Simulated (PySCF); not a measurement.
Electron correlation in Cm(56+) (curium, charge +56)

[Kr] 4d4, high-spin 5D determinant. Computed with PySCF 2.14 in an uncontracted even-tempered set (18 s from 8.3 bohr⁻², ratio 2.5; 14 p from 11 bohr⁻², ratio 2.5; 8 d from 11 bohr⁻², ratio 2.5; 4 f from 46 bohr⁻², ratio 2.7; 3 g from 69 bohr⁻², ratio 2.7), with scalar relativity by spin-free X2C-1e. Frozen: [Ar] 3d10; 12 electrons correlated; the 36 highest virtual orbitals of each spin left out.

MP2 pair energies summed by pair of shells (mhartree):

| pair | energy | share (%) |
| --- | --- | --- |
| 4p-4d | -114.78 | 40.4 |
| 4p-4p | -98.02 | 34.5 |
| 4s-4p | -27.52 | 9.7 |
| 4d-4d | -21.09 | 7.4 |
| 4s-4d | -18.22 | 6.4 |
| 4s-4s | -4.79 | 1.7 |

Total MP2 correlation energy: -284.41 mhartree.

At this charge the one-electron X2C treatment keeps the bare 1/r₁₂, with no two-electron picture change or Breit term. The effect here is smaller than on the frozen 1s shell; and a scalar Hamiltonian misses the large spin-orbit splitting of the p shells, which matters for ns² → np² pairs.

Spin-orbit coupling is strong in this species, so the high-spin LS determinant is a model state.
